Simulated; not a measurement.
Consider the atomization: `FC1O[SiH2]1` → C• + F• + 3 H• + O• + Si•.

Computed with an electronic-structure code on PBE0-D4/def2-TZVP structures; ΔE is electronic, products minus reactants. CBS: MP2 limit from def2 TZ/QZ plus the TZ coupled-cluster correction, frozen cores. This one scheme is used for every species, atoms too. DFT in def2-TZVPP. B3LYP here is the variant with VWN-RPA as its local correlation; programs differ in this. No spin–orbit coupling; open shells (•) take unrestricted orbitals. Spin–orbit coupling would lower the free atoms: a little for C, F, O, Si.

```
          level  ΔE (eV)  difference from CCSD(T)/CBS
         PBE-D4    26.69                         0.75
        BLYP-D4    26.00                         0.06
      r2SCAN-D4    26.08                         0.14
           BLYP    25.74                        -0.20
          B3LYP    25.61                        -0.33
        LC-ωPBE    25.93                        -0.01
   MP2/def2-SVP    24.59                        -1.35
  CCSD/def2-SVP    23.64                        -2.30
CCSD/def2-TZVPP    24.59                        -1.35
  HF/def2-QZVPP    17.67                        -8.27
    CCSD(T)/CBS    25.94                            0
```

Largest T1 diagnostic among the species: 0.015.

The D4 term adds +0.18 eV with B3LYP and +0.09 eV with PBE0; it sums over pairs of atoms, weighted by their polarisabilities, and B3LYP, whose exchange is more repulsive, gets the larger term. In def2-TZVPP, CCSD(T) changes the Hartree–Fock value by +7.51 eV (the triples alone add +0.52 eV) and MP2 changes it by +8.26 eV; breaking electron pairs costs correlation energy, which Hartree–Fock lacks.

For atomizations the MP2-based limit and the directly extrapolated one differ by several kJ/mol either way, and by 10 to 25 for some Ge, Se and Sn compounds, so smaller differences from it don't rank the levels.

Wall times of runs on species here (7 atoms): BLYP-D4/def2-TZVPP single point, 1.8 s; PBE-D4/def2-TZVPP single point, 2.2 s; PBE0-D4/def2-TZVPP single point, 2.2 s; r2SCAN-D4/def2-TZVPP single point, 4 s; PBE0-D4/def2-TZVP relaxation, 21 s; PBE0-D4/def2-TZVP vibrational analysis, 78 s. They ran on 2 threads of Arm Neoverse V1. The hosts were shared, so the times are rough. The program was a development build.
